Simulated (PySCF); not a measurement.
## Gas-phase XPS of `O=S(=O)([O-])c1ccco1`, computed

C₄H₃O₄S (charge -1).
SMILES with atom numbers: `[O:1]=[S:2](=[O:3])([O-:4])[c:5]1[cH:6][cH:7][cH:8][o:9]1`

Method: PySCF, delta-SCF UKS SCAN, pcX-2 on the ionised atom, pcseg-1 elsewhere, spin-free X2C. These are vertical core ionisation energies against the vacuum level, from separate self-consistent calculations with and without the core hole.

**Question.** Give the core binding energies atom by atom.

**Answer.** 
| atom(s) | bonded to | level | binding energy (eV) | 2p1/2 (eV) | above the level's lowest (eV) | count |
| --- | --- | --- | --- | --- | --- | --- |
| O1/O3/O4 | S | O 1s | 532.14 | – | 0.00 | 3 |
| S2 | 3 O and C | S 2p3/2 | 168.78 | 170.02 | 0.00 | 1 |
| S2 | 3 O and C | S 1s | 2477.95 | – | 0.00 | 1 |
| C5 | O (aromatic in the SMILES), S and C (aromatic in the SMILES) | C 1s | 287.57 | – | +1.01 | 1 |
| C6 | 2 C (aromatic in the SMILES) and H | C 1s | 286.56 | – | 0.00 | 1 |
| C7 | 2 C (aromatic in the SMILES) and H | C 1s | 287.11 | – | +0.55 | 1 |
| C8 | O (aromatic in the SMILES), C (aromatic in the SMILES) and H | C 1s | 288.03 | – | +1.47 | 1 |
| O9 | 2 C (aromatic in the SMILES) | O 1s | 536.22 | – | +4.08 | 1 |

The listed C 1s values span 1.47 eV, from C6 (bonded to 2 C (aromatic in the SMILES) and H) to C8 (bonded to O (aromatic in the SMILES), C (aromatic in the SMILES) and H). Summing the Pauling electronegativity differences to the bonded atoms, each weighted by its formal bond order, gives -0.35 for the lowest site and +0.99 for the highest; the largest sum, +1.37, belongs to C5, 0.46 eV below the top.

Lowest listed O 1s: O1/O3/O4, bonded to S. Highest, 4.08 eV above it: O9, bonded to 2 C (aromatic in the SMILES). Summing the Pauling electronegativity differences to the bonded atoms, each weighted by its formal bond order, gives -1.43 for the lowest site and -2.67 for the highest; the largest sum, -1.43, belongs to O1/O3/O4, 4.08 eV below the top. The smallest sum, -2.67, belongs to O9, 4.08 eV above the lowest.

**Question.** Express the binding energy of O 1s of O9 in atomic units and per mole.

**Answer.** 536.22 eV = 19.7057 Eh = 51737 kJ/mol.

One atom of each set of topologically equivalent atoms was ionised and stands for the set; in this conformer not all members are related by symmetry, and their own values weren't computed. Spin–orbit coupling isn't in the SCF: each 2p doublet comes from a relaxed spin-free hole plus a matrix of the shell (mean-field spin–orbit coupling and the ground-state 2p splitting), with 2p3/2 averaged over its two sublevels. 2p1/2 minus 2p3/2 (ligand field included): S 1.23 eV. The species carries charge -1, so core ionisation leaves a neutral species. The basis sets have no added diffuse functions. Geometry: PBE0-D3(BJ)/def2-SVP; no solvent, vibrations or thermal averaging.

On Arm Neoverse V1, one thread (shared host), this took 96 s wall.

Shape of the structure used: `[O:1]=[S:2](=[O:3])([O-:4])[c:5]1[cH:6][cH:7][cH:8][o:9]1`: O1–S2–C5–C6 -1°.
